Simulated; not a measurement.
Reactions of `F[SiH](F)[SiH](Cl)Cl`.

Isolated molecules relaxed with PBE0-D4/def2-TZVP; ΔE leaves out vibrations. CCSD(T)/CBS adds triple-zeta CCSD(T) − MP2 to the extrapolated MP2 energy (def2 sets, frozen cores). This one scheme is used for every species, atoms too. DFT in def2-TZVPP. Open shells (•) are unrestricted, without spin–orbit coupling. Spin–orbit coupling would lower the free atoms: a little for Cl, F, Si. Elements past krypton have def2 core potentials. Bonds to Ge, I are less sure, by a few kJ/mol each and by 10 to 20 or more in all where they break to atoms, as the def2 sets lack core-valence functions. Scalar relativity is left out up to krypton. One conformer a species, not always the lowest.

```tsv
reaction	CCSD/CBS(def2) (kJ/mol)	ωB97X-V (kJ/mol)	PBE-D4 (kJ/mol)
`F[SiH](F)[SiH](Cl)Cl` + `C#CC[CH2][GeH3]` → `Cl[SiH](Cl)C[CH2][GeH3]` + `C#C[SiH](F)F`	-86	-78	-65
`F[SiH](F)[SiH](Cl)Cl` + `FI` → `Cl[SiH](Cl)I` + `F[SiH](F)F`	-426	-402	-380
`F[SiH](F)[SiH](Cl)Cl` → `F[SiH](Cl)Cl` + `F[SiH]`	188	201	201
`F[SiH](F)[SiH](Cl)Cl` + `CN[SiH](C)F` → `C[SiH](F)N[SiH](Cl)Cl` + `C[SiH](F)F`	-195	-186	-169
`F[SiH](F)[SiH](Cl)Cl` → 2 Cl• + 2 F• + 2 H• + 2 Si•	2817	2869	2869
`F[SiH](F)[SiH](Cl)Cl` + `[OH][GeH3]` → `F[SiH](F)[O][GeH3]` + `Cl[SiH2]Cl`	-170	-161	-134
`F[SiH](F)[SiH](Cl)Cl` + `[SH][GeH3]` → `F[SiH](F)[S][GeH3]` + `Cl[SiH2]Cl`	-94	-90	-79
`F[SiH](F)[SiH](Cl)Cl` → `F[SiH](F)Cl` + `[SiH]Cl`	164	181	178
`F[SiH](F)[SiH](Cl)Cl` + `N[SiH](O)O` → `O[SiH](O)N[SiH](Cl)Cl` + `F[SiH2]F`	-99	-94	-73
`F[SiH](F)[SiH](Cl)Cl` + H₂O → `O[SiH](F)[SiH](Cl)Cl` + H–F	35	34	30
```

(1) Give the CCSD(T)/CBS values in the same order. (An estimate is asked.)

Largest T1 diagnostic: 0.015, for `F[SiH]`.

Results:

(1) Computed: -88, -422, 191, -195, 2864, -166, -94, 167, -98, 33 kJ/mol.

Wall times of runs on species here (2 to 14 atoms): PBE-D4/def2-TZVPP single point (25 runs), 0.2 to 12 s each on 2 to 4 threads, plus one NVIDIA H100 GPU for 4 of the runs; PBE0-D4/def2-TZVP vibrational analysis (20 runs), 0.8 s to 3.6 min each on 2 to 4 threads, plus one NVIDIA H100 GPU for one of the runs. They ran on various AMD EPYC, Arm Neoverse and Intel Xeon processors (where recorded). Some hosts and some GPUs were shared, so the times are rough. The program was a development build.
